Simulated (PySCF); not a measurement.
Finite-field polarisability of H⁻ (hydrogen, charge -1)

1s2, closed-shell 1S. All numbers are calculated (PySCF 2.14, the non-relativistic Hamiltonian (point nucleus), in dyall-acv3z (10s3p2d, 29 functions)). Frozen: nothing. Energy changes in a uniform field (μhartree):

```csv
axis,F (au),HF,MP2,CCSD,CCSD(T)
x,0.0024,-97.963,-101.274,-114.005,-114.005
x,0.0048,-391.759,-404.931,-455.718,-455.718
```

Problem. Derive α along x at CCSD(T) from the two fields.

Solution. With ΔE = −αF²/2 − γF⁴/24, α = −(16 ΔE(F) − ΔE(2F))/(6F²) = 39.59 bohr³.

Problem. And the mean polarisability at each level?

Solution. HF 34.02, MP2 35.17, CCSD 39.59, CCSD(T) 39.59 bohr³.

The polarisability of an anion needs two sets of diffuse s and p functions; this basis lacks them, so these values show the method and not the converged property.
